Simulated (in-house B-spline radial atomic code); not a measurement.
Radial electron density of the mendelevium ion Md⁶⁷⁺, [Ar] 3d10 4s2 4p4. Level of theory: scalar-relativistic (X2C) r2SCAN, spin-polarised, spherical fractional occupations, Fermi nucleus of rms radius 5.89206 fm; calculated with an all-electron radial atomic-structure program (B-spline basis).

One-electron X2C: radii and densities carry no picture-change correction, so inner-shell <1/r> comes out high (for 1s by about 2 % at Z = 33, 5 % at 54, 10 % at 75, 30 % at 118) and <r> low.

Columns: r (bohr), 4πr²n(r) (electrons per bohr), bar.

```
0.000198    11.66 ###
0.000237    14.41 ###
0.000284    17.69 ####
 0.00034    21.55 #####
0.000406    26.06 ######
0.000486    31.43 #######
0.000582    37.73 ########
0.000697    45.07 ##########
0.000834    53.49 ############
0.000998     63.1 ##############
 0.00119    73.68 ################
 0.00143     85.9 ###################
 0.00171    98.78 ######################
 0.00205    112.5 #########################
 0.00245    126.1 ############################
 0.00293    139.3 ##############################
 0.00351      151 #################################
  0.0042    160.1 ###################################
 0.00503    165.5 ####################################
 0.00602    166.2 ####################################
 0.00721    161.9 ###################################
 0.00862    153.4 ##################################
  0.0103    142.7 ###############################
  0.0124    132.9 #############################
  0.0148    129.4 ############################
  0.0177    135.1 ##############################
  0.0212    151.5 #################################
  0.0254    174.4 ######################################
  0.0303    194.2 ###########################################
  0.0363    200.9 ############################################
  0.0435    188.6 #########################################
   0.052    164.4 ####################################
  0.0623    145.8 ################################
  0.0745    148.7 #################################
  0.0892    168.5 #####################################
   0.107    178.7 #######################################
   0.128    155.8 ##################################
   0.153    108.7 ########################
   0.183    67.41 ###############
   0.219    48.31 ###########
   0.262    38.93 #########
   0.314    24.99 #####
   0.376    10.42 ##
    0.45    2.568 #
   0.538   0.3483 
   0.644  0.02307 
   0.771 0.0006664 
   0.923 7.291e-06
```

On this grid the curve has 3 maxima, near 0.00602, 0.0363, 0.107 bohr.

The 4s down radial function P(r) = rR(r), positive near the nucleus:

| r (bohr) | P |
| --- | --- |
| 0.000198 | 0.2763 |
| 0.000284 | 0.3398 |
| 0.000406 | 0.4116 |
| 0.000582 | 0.4937 |
| 0.000834 | 0.5846 |
| 0.00119 | 0.6801 |
| 0.00171 | 0.7757 |
| 0.00245 | 0.8541 |
| 0.00351 | 0.8911 |
| 0.00503 | 0.8485 |
| 0.00721 | 0.6763 |
| 0.0103 | 0.3323 |
| 0.0148 | -0.1958 |
| 0.0212 | -0.7759 |
| 0.0303 | -1.093 |
| 0.0435 | -0.7102 |
| 0.0623 | 0.4624 |
| 0.0892 | 1.487 |
| 0.128 | 0.7786 |
| 0.183 | -1.434 |
| 0.262 | -2.383 |
| 0.376 | -1.177 |
| 0.538 | -0.1827 |
| 0.771 | -0.006236 |

Time and hardware: the calculation behind this needed 0.41 s (wall time) on one thread (processor not recorded).
